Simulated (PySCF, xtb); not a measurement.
B(H)2(Cl)(NH3) (BClH₅N), SMILES BCl.N (of its parts, which are bonded in the computed structure), neutral, multiplicity 1.

xtb with GFN2-xTB at its own geometry gives an orbital gap of 8.49 eV and a dipole moment of 6.98 D.

Geometry: B3LYP-D3(BJ)/def2-TZVP.

Problem. What does B3LYP/def2-TZVPD (PySCF) give? (Estimate from the structure and the level; the computed values follow.)

Solution. gap 6.06 eV (levels -7.08 and -1.02 eV), dipole 6.02 D.
